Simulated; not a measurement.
Calculated with an electronic-structure code (gas phase, PBE0-D4/def2-TZVP geometries, no zero-point term in ΔE). CBS: MP2 limit from def2 TZ/QZ plus the TZ coupled-cluster correction, frozen cores. DFT in def2-TZVPP. For Se outer-core shells are correlated without core-valence functions, which leaves a few kJ/mol of doubt a bond. Scalar relativity is left out up to krypton. Each species was taken in one conformer, which may not be the lowest.

Consider the ligand exchange at the Si–Se bond: `B[Se][SiH2]C` + `BN[SiH](C)C` → `BN([SiH2]C)[SiH](C)C` + `B[SeH]`.

`B[Se][SiH2]C`:

Z-matrix (Å, degrees):
```
Si
Se 1 2.302
C 1 1.863 2 110.9
H 1 1.486 2 105.8 3 120.7
H 1 1.485 2 108.2 3 -122.3
B 2 1.907 1 97.4 3 67.8
H 3 1.092 1 110.7 2 59.5
H 3 1.092 1 110.5 2 -60.5
H 3 1.093 1 110.3 2 179.7
H 6 1.193 2 121.0 1 0.9
H 6 1.192 2 117.0 1 -179.2
```

`BN[SiH](C)C`:

Z-matrix (Å, degrees):
```
Si
N 1 1.756
C 1 1.860 2 109.9
C 1 1.867 2 109.5 3 123.1
H 1 1.492 2 107.4 3 -119.6
B 2 1.396 1 129.0 3 -5.2
H 2 1.012 1 115.2 3 175.1
H 3 1.092 1 111.4 2 62.6
H 3 1.093 1 109.4 2 -177.9
H 3 1.092 1 111.5 2 -58.2
H 4 1.093 1 110.8 2 176.3
H 4 1.093 1 111.3 2 56.6
H 4 1.093 1 110.8 2 -63.6
H 6 1.198 2 119.6 1 0.5
H 6 1.199 2 119.7 1 -179.5
```

`BN([SiH2]C)[SiH](C)C`:

Z-matrix (Å, degrees):
```
Si
N 1 1.757
C 1 1.862 2 111.4
H 1 1.485 2 109.3 3 122.6
H 1 1.491 2 107.3 3 -120.1
B 2 1.406 1 116.8 3 -75.3
Si 2 1.761 1 121.3 3 103.2
H 3 1.093 1 110.8 2 -179.8
H 3 1.093 1 110.4 2 60.3
H 3 1.093 1 110.8 2 -59.6
H 6 1.199 2 120.7 1 178.5
H 6 1.204 2 119.3 1 -1.4
C 7 1.865 2 110.2 1 69.7
C 7 1.868 2 109.5 1 -52.2
H 7 1.486 2 106.6 1 -171.0
H 13 1.093 7 111.3 2 -61.4
H 13 1.093 7 110.6 2 178.7
H 13 1.093 7 110.8 2 59.0
H 14 1.093 7 110.3 2 -178.3
H 14 1.093 7 111.5 2 62.1
H 14 1.093 7 111.0 2 -58.7
```

`B[SeH]`:

Z-matrix (Å, degrees):
```
B
Se 1 1.899
H 1 1.189 2 121.0
H 1 1.191 2 115.7 3 180.0
H 2 1.470 1 97.7 3 0.0
```

(1) Is it downhill or uphill in electronic energy at CCSD(T)/CBS, and by how much? (Best estimate.)

(2) What do these levels give: PBE0-D4, ωB97M-V, PBE, r2SCAN, MP2/def2-TZVPP, CCSD/def2-TZVPP? (Best estimate.)

Largest T1 diagnostic among the species: 0.013.

Answers

(1) The program gave: Uphill: ΔE = +12.5 kJ/mol.

(2) The calculation gave: PBE0-D4 17.5, ωB97M-V 10.3, PBE 25.7, r2SCAN 17.9, MP2/def2-TZVPP 11.3, CCSD/def2-TZVPP 8.9 kJ/mol.

The D4 term adds −9.4 kJ/mol with B3LYP and −5.9 kJ/mol with PBE0; it sums over pairs of atoms, weighted by their polarisabilities, and B3LYP, whose exchange is more repulsive, gets the larger term.

B3LYP here is the variant with VWN-RPA as its local correlation; programs differ in this.

Wall times of runs on species here (5 to 21 atoms): PBE0-D4/def2-TZVPP single point (4 runs), 1.2 to 9 s each on 2 to 4 threads, plus one NVIDIA H100 GPU for one of the runs; wB97M-V/def2-TZVPP single point (4 runs), 6 to 13 s each on 2 to 4 threads, plus one NVIDIA H100 GPU for one of the runs; PBE0-D4/def2-TZVP relaxation (4 runs), 9.5 to 52 s each on 2 to 4 threads, plus one NVIDIA H100 GPU for one of the runs; PBE0-D4/def2-TZVP vibrational analysis (2 runs), 31 s to 3.4 min each on 2 to 4 threads. They ran on AMD EPYC 7R13 or Arm Neoverse V2 (where recorded). Some hosts and some GPUs were shared, and the program was a development build.
